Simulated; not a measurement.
Values are calculated unless marked as measured or tabulated.
All-electron atom: Rn3+ in [Xe] 4f12 5d10 6s2 6p5 (not the ground configuration).

Level of theory: Dirac Kohn-Sham, PBEsol, spin-unpolarised, spherical densities, point nucleus; open shells fill j = l - 1/2 first (a radial shooting solver on a logarithmic mesh with Libxc functionals).

Energy parts (hartree):
total: -23596.0878
kinetic: 28017.3169
electron-nucleus: -59973.1536
Hartree: 8774.1301
exchange-correlation: -414.3812

Orbitals (lengths in bohr, moments of r in powers of bohr; <r^-3> diverges for s and p1/2):
| orbital | occ. | eigenvalue (hartree) | <r^-3> | <r> | <1/r> | small-component weight |
|---|---|---|---|---|---|---|
| 1s1/2 | 2 | -3619.921 | - | 0.01503 | 109.5 | 1.09e-01 |
| 2s1/2 | 2 | -661.0754 | - | 0.06251 | 27.29 | 2.54e-02 |
| 2p1/2 | 2 | -636.0030 | - | 0.05104 | 27.20 | 2.55e-02 |
| 2p3/2 | 4 | -534.9610 | 27680 | 0.06047 | 21.08 | 2.21e-02 |
| 3s1/2 | 2 | -164.6028 | - | 0.1625 | 9.979 | 8.61e-03 |
| 3p1/2 | 2 | -153.2679 | - | 0.1533 | 9.880 | 8.56e-03 |
| 3p3/2 | 4 | -130.4135 | 6670 | 0.1704 | 8.272 | 7.56e-03 |
| 3d3/2 | 4 | -112.0694 | 1177 | 0.1475 | 8.173 | 7.45e-03 |
| 3d5/2 | 6 | -107.2889 | 939.6 | 0.1527 | 7.827 | 7.19e-03 |
| 4s1/2 | 2 | -41.39648 | - | 0.3547 | 4.284 | 3.07e-03 |
| 4p1/2 | 2 | -36.40859 | - | 0.3543 | 4.174 | 2.97e-03 |
| 4p3/2 | 4 | -30.56547 | 1720 | 0.3887 | 3.620 | 2.59e-03 |
| 4d3/2 | 4 | -22.51366 | 281.4 | 0.3881 | 3.438 | 2.40e-03 |
| 4d5/2 | 6 | -21.41488 | 219.4 | 0.3987 | 3.318 | 2.30e-03 |
| 4f5/2 | 6 | -10.93873 | 51.94 | 0.3939 | 3.035 | 1.97e-03 |
| 4f7/2 | 6 | -10.66647 | 49.06 | 0.3992 | 2.990 | 1.93e-03 |
| 5s1/2 | 2 | -9.40791 | - | 0.7508 | 1.879 | 9.44e-04 |
| 5p1/2 | 2 | -7.54665 | - | 0.7871 | 1.768 | 8.58e-04 |
| 5p3/2 | 4 | -6.23518 | 383.9 | 0.8648 | 1.563 | 7.32e-04 |
| 5d3/2 | 4 | -3.51142 | 49.89 | 0.9914 | 1.337 | 5.56e-04 |
| 5d5/2 | 6 | -3.32009 | 38.34 | 1.020 | 1.292 | 5.28e-04 |
| 6s1/2 | 2 | -2.08316 | - | 1.682 | 0.7824 | 2.19e-04 |
| 6p1/2 | 2 | -1.56969 | - | 1.882 | 0.6914 | 1.74e-04 |
| 6p3/2 | 3 | -1.35739 | 61.40 | 2.079 | 0.6162 | 1.44e-04 |

The highest occupied level is 6p3/2 at -36.936 eV. The density falls to 0.001 e/bohr^3 at r = 3.75 bohr.

The calculation behind this needed 0.25 s of wall time on one thread (processor not recorded).
